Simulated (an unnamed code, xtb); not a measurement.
# Two isomers of CH2FSiZn

We compare X, the doublet with the links of `F/[SiH]=[CH]/[Zn]`, with Y, the doublet with the links of `F/[SiH]=[CH]\[Zn]`. Both are isolated molecules in the gas phase, relaxed with r2SCAN-D4/def2-SVP.

X (Å):

```yaml
atoms:
  - { symbol: C, position_ang: [-1.6109, 0.7415, -2.2779] }
  - { symbol: F, position_ang: [0.0924, 1.6433, 0.0029] }
  - { symbol: Si, position_ang: [-0.4882, 1.7471, -1.5120] }
  - { symbol: Zn, position_ang: [-2.1346, 1.1012, -4.1211] }
  - { symbol: H, position_ang: [-2.0791, -0.1260, -1.7934] }
  - { symbol: H, position_ang: [0.1636, 2.9227, -2.1292] }
```

Y (Å):

| atom | x (Å) | y (Å) | z (Å) |
| --- | --- | --- | --- |
| C | -1.3632 | 0.9991 | -1.2592 |
| F | -1.3320 | 2.5626 | -3.6964 |
| Si | -0.6349 | 1.4720 | -2.7123 |
| Zn | -3.0737 | 1.7145 | -0.6584 |
| H | -0.8514 | 0.2582 | -0.6288 |
| H | 0.6331 | 1.0829 | -3.3761 |

Task: Which of the two would you expect CCSD(T)/def2-SVP electronic energies to favour?

Result: Too close to call at this level: CCSD(T)/def2-SVP gives E(Y) − E(X) = +0.33 kcal/mol.

Level by level:

```
                       level            geometry  E(Y) − E(X) (kcal/mol)  departure from the last row (kcal/mol)  job, with rough time for the two
                    GFN2-xTB            GFN2-xTB                     −3.42                                   −3.75              optimisation
                   HF/STO-3G            GFN2-xTB                     +4.75                                   +4.42                single point, 32 s
r2SCAN-D4/def2-SVP//GFN2-xTB            GFN2-xTB                     +3.01                                   +2.69               single point, 5.1 s
          r2SCAN-D4/def2-SVP  r2SCAN-D4/def2-SVP                     +0.41                                   +0.08                optimisation, 96 s
                 HF/def2-SVP  r2SCAN-D4/def2-SVP                     −0.24                                   −0.56           part of the CCSD(T) run
                MP2/def2-SVP  r2SCAN-D4/def2-SVP                     +0.84                                   +0.51           part of the CCSD(T) run
            CCSD(T)/def2-SVP  r2SCAN-D4/def2-SVP                     +0.33                                                        single point, 46 s
```

As drawn, both hold the same kinds of bond in the same numbers.

The largest departure from CCSD(T)/def2-SVP is that of HF/STO-3G, 4.42 kcal/mol.

With harmonic frequencies from r2SCAN-D4/def2-SVP (ideal gas, rigid rotor, one conformer each, 298.15 K, 1 atm): the zero-point term adds −0.06 kcal/mol; ΔH is +0.18 and ΔG +0.20 kcal/mol.

Open shells are spin-unrestricted, with notable spin contamination under HF/STO-3G. The correlated steps freeze 12 core orbitals; the last core shell of Zn is correlated, in a basis made for valence electrons. Programs: unnamed code, xtb 6.7.1; the last row on 2 threads of Intel(R) Xeon(R) Processor @ 2.70GHz on a shared host.
